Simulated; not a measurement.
`C[CH2][Zn][NH2]` → `[NH2][ZnH]` + `C=C` at 400 K and 1 bar (β-hydride elimination).

Program: an electronic-structure code. Geometries: PBE0-D4/def2-TZVP. ΔE: electronic, gas phase. CBS: MP2 limit from def2 TZ/QZ plus the TZ coupled-cluster correction, frozen cores. This one scheme is used for every species. Scalar relativity is left out up to krypton. Each species was taken in one conformer, which may not be the lowest.

| species | CCSD(T)/CBS energy (Eh) | H − E (kJ/mol) | S (J/(mol·K)) |
| --- | --- | --- | --- |
| `C[CH2][Zn][NH2]` | -1913.40675 | 266.4 | 381.4 |
| `[NH2][ZnH]` | -1834.88092 | 99.5 | 279.2 |
| `C=C` | -78.48111 | 149.4 | 232.7 |

H − E and S are ideal-gas, rigid-rotor, harmonic terms from PBE0-D4/def2-TZVP, for one conformer and one mirror image of each species. 1 Eh = 2625.50 kJ/mol, R = 8.31446 J/(mol·K).

Question: By hand: ΔE, ΔH, ΔS and ΔG.

Answer: ΔE = (-1834.88092) + (-78.48111) − (-1913.40675) = 0.04472 Eh = 117.4 kJ/mol. Δ(H − E) = 99.5 + 149.4 − 266.4 = -17.5, so ΔH = 99.9 kJ/mol. ΔS = 279.2 + 232.7 − 381.4 = 130.5 J/(mol·K). ΔG = 99.9 − 400 × (130.5)/1000 = 47.7 kJ/mol.

Question: By hand: the equilibrium constant, and the temperature at which ΔG would vanish if ΔH and ΔS stayed fixed.

Answer: log₁₀ K = −ΔG/(RT ln 10) = -6.2. ΔG = 0 at ΔH/ΔS = 766 K.

The number of gas molecules changes by +1, which sets the sign of ΔS. A doubt of 5 kJ/mol in ΔE shifts log₁₀ K by 0.7 here. Other conformers and mirror images would add mixing entropy, several J/(mol·K) or more a flexible species. Modes under 60 cm⁻¹, often nearly free rotors, make the harmonic entropy too high. These are equilibria of isolated gas molecules and say nothing of rates. Largest T1 diagnostic: 0.016 (customary marks: 0.02 for closed shells, 0.045 for open ones).

Wall times of runs on species here (5 to 11 atoms): PBE0-D4/def2-TZVP relaxation (3 runs), 2.9 to 53 s each; PBE0-D4/def2-TZVP vibrational analysis (3 runs), 12 s to 2.7 min each. They ran on 2 to 4 threads of AMD EPYC 7R13 or Arm Neoverse V1 (where recorded). Some hosts were shared with other jobs. The program was a development build.
